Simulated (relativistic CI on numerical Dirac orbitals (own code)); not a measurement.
**Rn19+: computed level list**

Calculated at this level of theory: Dirac-Coulomb-Breit CI, KLI orbitals optimised for each configuration, QED by a radiative potential, unscaled Slater integrals (own radial code, finite nucleus).

Configurations in the expansion (outside the closed core [Kr] 4d10): 4f¹⁴5s²5p⁵, 4f¹⁴5s5p⁶, 4f¹⁴5s²5p⁴5d, 4f¹⁴5s5p⁵5d, 4f¹⁴5s²5p⁴5f, 4f¹³5s²5p⁶, 4f¹⁴5s5p⁵5f, 4f¹⁴5s²5p⁴5g, 4f¹⁴5s²5p⁴6s, 4f¹⁴5p⁶5d, 4f¹⁴5s5p⁴5d², 4f¹⁴5s5p⁵5g, 4f¹⁴5s²5p⁴6p, 4f¹³5s²5p⁵5d, 4f¹⁴5s²5p³5d5f, 4f¹⁴5p⁶6s, 4f¹⁴5s²5p⁴6d, 4f¹⁴5s5p⁵6s, 4f¹⁴5p⁶5f, 4f¹⁴5s5p⁴5d6s, 4f¹⁴5s²5p³5f6s, 4f¹⁴5s5p⁵6p, 4f¹⁴5s²5p³5d², 4f¹⁴5s²5p²5d³, 4f¹⁴5s5p³5d³, 4f¹⁴5s²5p²5d²5f, 4f¹⁴5s5p³5d²5f, 4f¹⁴5p⁵5d², 4f¹⁴5p⁴5d³, 4f¹⁴5p⁴5d²5f, 4f¹³5p⁶5d², 4f¹⁴5s²5p³5d6s, 4f¹⁴5s²5p²5d²6s, 4f¹⁴5s5p³5d²6s, 4f¹⁴5s²5p²5d5f6s, 4f¹⁴5s5p³5d5f6s, 4f¹⁴5s²5p³6s², 4f¹⁴5s²5p²5d6s², 4f¹⁴5s5p³5d6s², 4f¹⁴5s²5p²5f6s², 4f¹⁴5s5p³5f6s². Double excitations out of closed p, d and f shells are left out; levels of such configurations are missing from the list, as are those of other unlisted configurations, and high levels can miss mixing partners. These lack a partner that the ground configuration has and come out too high: 4f¹⁴5s²5p⁴5g, 4f¹⁴5s5p⁵5g, 4f¹⁴5s²5p⁴6p, 4f¹³5s²5p⁵5d, 4f¹⁴5s²5p⁴6d.

The lowest level is 4f¹⁴5s²5p⁵ ²P°3/2, with 99 % of that term; Hund's rules for 4f¹⁴5s²5p⁵ give ²P° with J = 3/2, in agreement.

```tsv
No.	Configuration	Term	J	E (eV)	%	Next component (%)	Lifetime (s)	jj configuration (%)
1	4f¹⁴5s²5p⁵	²P°	3/2	0.000	99	1 4f¹⁴5s²5p³5d² ²P°		5p3/2^3 (99)
2	4f¹⁴5s²5p⁵	²P°	1/2	39.551	98	1 4f¹⁴5s²5p³5d² ²P°	1.62e-06	5p1/2 5p3/2^4 (98)
3	4f¹⁴5s²5p⁴5d	⁴D	3/2	78.978	38	31 ²D	8.49e-10	5p3/2^2 5d3/2 (98)
4	4f¹⁴5s²5p⁴5d	⁴P	1/2	79.773	43	25 ²P	2.14e-10	5p3/2^2 5d3/2 (91)
5	4f¹⁴5s²5p⁴5d	⁴D	5/2	79.933	47	18 ²D	1.06e-08	5p3/2^2 5d3/2 (89)
6	4f¹⁴5s²5p⁴5d	⁴F	7/2	81.516	34	28 ²F	1.04e-02	5p3/2^2 5d3/2 (94)
7	4f¹⁴5s²5p⁴5d	²P	1/2	85.517	45	22 4f¹⁴5s5p⁶ ²S	5.85e-10	5p3/2^2 5d5/2 (75)
8	4f¹⁴5s²5p⁴5d	²D	3/2	85.780	60	18 ⁴F	1.04e-08	5p3/2^2 5d3/2 (92)
9	4f¹⁴5s²5p⁴5d	²F	7/2	86.242	49	39 ⁴D	3.80e-04	5p3/2^2 5d5/2 (93)
10	4f¹⁴5s²5p⁴5d	⁴F	9/2	86.830	69	29 ²G	1.05e-03	5p3/2^2 5d5/2 (99)
11	4f¹⁴5s²5p⁴5d	²D	5/2	93.589	51	23 ⁴P	1.51e-08	5p3/2^2 5d5/2 (98)
12	4f¹⁴5s²5p⁴5d	²D	3/2	95.843	36	29 ²P	4.98e-12	5p3/2^2 5d5/2 (87)
13	4f¹⁴5s²5p⁴5d	²D	5/2	97.494	40	23 ²F	3.53e-12	5p3/2^2 5d5/2 (82)
14	4f¹⁴5s5p⁶	²S	1/2	99.800	57	28 4f¹⁴5s²5p⁴5d ⁴P	3.96e-12	5s (57)
15	4f¹⁴5s²5p⁴5d	⁴D	1/2	115.832	78	17 ²P	3.58e-10	5p1/2 5p3/2^3 5d3/2 (95)
16	4f¹⁴5s²5p⁴5d	⁴D	3/2	118.262	35	26 ⁴F	3.07e-09	5p1/2 5p3/2^3 5d3/2 (91)
17	4f¹⁴5s²5p⁴5d	⁴F	5/2	120.706	44	36 ²F	4.70e-11	5p1/2 5p3/2^3 5d3/2 (97)
18	4f¹⁴5s²5p⁴5d	²G	7/2	121.319	59	24 ²F	3.10e-06	5p1/2 5p3/2^3 5d3/2 (98)
19	4f¹⁴5s²5p⁴5d	⁴D	7/2	124.386	41	39 ⁴F	1.80e-06	5p1/2 5p3/2^3 5d5/2 (98)
20	4f¹⁴5s²5p⁴5d	²P	3/2	126.338	50	27 ⁴P	1.02e-10	5p1/2 5p3/2^3 5d5/2 (96)
21	4f¹⁴5s²5p⁴5d	²F	5/2	127.445	48	22 ⁴P	1.07e-08	5p1/2 5p3/2^3 5d5/2 (97)
22	4f¹⁴5s²5p⁴5d	²G	9/2	127.671	69	29 ⁴F	2.95e-06	5p1/2 5p3/2^3 5d5/2 (98)
23	4f¹⁴5s²5p⁴5d	²D	5/2	129.005	57	28 ⁴P	7.95e-12	5p1/2 5p3/2^3 5d5/2 (87)
24	4f¹⁴5s²5p⁴5d	²P	3/2	129.966	57	16 ²D	1.28e-12	5p1/2 5p3/2^3 5d3/2 (83)
25	4f¹⁴5s²5p⁴5d	²S	1/2	130.031	45	23 ²P	9.10e-13	5p1/2 5p3/2^3 5d3/2 (80)
26	4f¹⁴5s²5p⁴5d	²D	5/2	130.514	57	32 ²F	1.21e-12	5p1/2 5p3/2^3 5d3/2 (81)
27	4f¹⁴5s²5p⁴5d	²F	7/2	131.349	77	11 ⁴F	2.50e-06	5p1/2 5p3/2^3 5d5/2 (97)
28	4f¹⁴5s²5p⁴5d	²D	3/2	138.918	70	13 ⁴F	2.39e-12	5p1/2 5p3/2^3 5d5/2 (77)
29	4f¹³5s²5p⁶	²F°	7/2	141.382	100		4.98e-08	4f7/2^7 (100)
30	4f¹⁴5s²5p⁴5d	²P	1/2	142.474	73	21 ²S	1.43e-12	5p1/2 5p3/2^3 5d5/2 (86)
```

Energies count from the lowest computed level; ° marks odd parity; lifetimes are radiative, by E1, M1, E2, M2, E3 decay to levels of this space only. Filled j subshells are mostly left out of the jj labels.

The mean weight of the leading LS term, summed over parents, in these 30 levels is 57 %, and that of the leading jj configuration (from the same eigenvectors) 90 %, so jj coupling describes them better and the LS labels are nominal.

At this charge energies of transitions that change n are usually good to better than 1 %, and those within a shell (Δn = 0) to a few per cent.

LS names give the leading component of a level, which can be under half, so a name can repeat, a term be missing and a line seem to break the LS rules.

Run time: the run behind this took 24 s of wall time on one thread of AMD EPYC 7R43 (Zen 3). The host was shared, so the time is rough.
